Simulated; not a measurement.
# Which method gave which barrier?

Saddle point of C₂H₆BFO, closed shell (C₂H₆BFO ([CH3][O][B]([CH3])[F]) → CH₂BFO ([F][B]1[CH2][O]1) + CH₄; bonds formed: B1–C4, C2–H5; bonds broken: B1–C2, C4–H5), PBE0-D4/def2-TZVP structure:

```xyz
11
angstrom
B -0.4984 -0.3172 0.3509
C 1.2416 -0.1068 0.5688
O -0.8394 -1.0503 -0.7899
C -1.0969 0.3350 -0.9877
H 0.2454 0.6755 0.0188
F -1.0935 -0.3740 1.5640
H 1.5908 0.6523 1.2681
H 1.8564 -0.1447 -0.3287
H 1.3002 -1.0755 1.0715
H -0.5634 0.7784 -1.8283
H -2.1429 0.6273 -0.9075
```

Computed with an electronic-structure code (basis: def2-TZVPP, with def2-QZVPP for the basis limit); correlated methods freeze the cores. Extrapolation: Hartree–Fock as exp(−7.88 √X), correlation as X^−2.97. Four methods, as single points on the PBE0-D4 structures, gave these electronic barriers from the start structure: 67.83, 76.86, 81.14, 105.97 kcal/mol.

Q: The methods were, in alphabetical order, HF, MP2, r2SCAN-D4, SPW92. Which gave which? (A judgement: the text doesn't fix the answer.)

A: The calculation gives: SPW92 67.83; r2SCAN-D4 76.86; MP2 81.14; HF 105.97 kcal/mol. For comparison, CCSD(T) at an estimated basis limit (MP2 extrapolated from triple and quadruple zeta, plus CCSD(T) − MP2 in triple zeta) gives 84.27 kcal/mol.

The T1 diagnostic stays at or below 0.014.

Labels in which every atom is bracketed show which atoms are joined, not bond orders.

For scale, one of the runs: CCSD(T)/def2-TZVPP, 239 basis functions, launched by `dft run in.yaml --threads 4 --pin off --events-out ev --progress --plain --max-ram 9574MiB`. The run took 2.2 min on 4 CPU threads of an Arm Neoverse V1 (shared host), with 5 GiB of host memory at its peak.
